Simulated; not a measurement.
The gradient vanishes at this geometry of GeFCl2.

```xyz
4

Ge    -0.2430     0.0000     0.0926
F     -0.7989     0.0000     1.7725
Cl    -0.8645     0.0000    -2.0963
Cl     1.9062     0.0000     0.2313
```
Charge 0, spin multiplicity 2.

Task: Minimum or saddle, according to PBE0-D3(BJ)/def2-TZVP, unrestricted?

Result: First-order saddle, 271i cm⁻¹. Vibrational wavenumbers (cm⁻¹): 271i, 39, 144, 307, 415, 611. The lowest imaginary mode moves mainly F2, Ge1. Stepping along it and relaxing lowers the energy by 0.98 eV: the bonds are kept, in a shape that is pyramidal, angles summing to 323° (that point against this one: Cl–Ge 2.14 against 2.15/2.28 Å; one F–Ge–Cl angle differing by 39°), and the point group is then Cs (minimum). The finite-difference Hessian keeps the D3 coordination weights fixed. At the final point <S²> = 0.75.
